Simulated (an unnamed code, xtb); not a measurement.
One start relaxed at several levels (xtb for GFN2-xTB, else the unnamed code in def2-TZVP; correlated levels with the program's default frozen cores; the unnamed code runs restricted): [SH3]+, start shape: pyramidal, angles summing to 284°.

```xyz
4

S      0.1629     0.3453     0.3634
H     -0.1137     0.7124    -0.8807
H     -0.9496    -0.3610     0.5138
H      0.9004    -0.6967     0.0035
```
Charge +1, spin multiplicity 1.

Bonds are judged by distance (1.2 times the sum of covalent radii, 1.32 for bridging hydrogen, 1.5 where pieces are held stiffly; atoms across a flat four-ring of two O, N, S or halogen bridges, and doubly bridged s-block atoms, are not joined).

```json
[
 {"level": "GFN2-xTB", "first stationary point": "minimum", "lowering from it (kcal/mol)": "0.0", "final structure": "same bonds, pyramidal, angles summing to 281°", "point group": "C3v", "S–H bonds (Å)": "1.355", "lowest mode (cm⁻¹)": "1037", "rough cost (core-s, shared machine)": "-"},
 {"level": "HF", "first stationary point": "minimum", "lowering from it (kcal/mol)": "0.0", "final structure": "same bonds, pyramidal, angles summing to 289°", "point group": "C3v", "S–H bonds (Å)": "1.339", "lowest mode (cm⁻¹)": "1144", "rough cost (core-s, shared machine)": "5"},
 {"level": "r2SCAN", "first stationary point": "minimum", "lowering from it (kcal/mol)": "0.0", "final structure": "same bonds, pyramidal, angles summing to 281°", "point group": "C3v", "S–H bonds (Å)": "1.358", "lowest mode (cm⁻¹)": "1050", "rough cost (core-s, shared machine)": "20"},
 {"level": "MP2", "first stationary point": "minimum", "lowering from it (kcal/mol)": "0.0", "final structure": "same bonds, pyramidal, angles summing to 284°", "point group": "C3v", "S–H bonds (Å)": "1.351", "lowest mode (cm⁻¹)": "1071", "rough cost (core-s, shared machine)": "10"},
 {"level": "CCSD(T)", "first stationary point": "minimum", "lowering from it (kcal/mol)": "0.0", "final structure": "same bonds, pyramidal, angles summing to 284°", "point group": "C3v", "S–H bonds (Å)": "1.356", "lowest mode (cm⁻¹)": "1074", "rough cost (core-s, shared machine)": "30"}
]
```
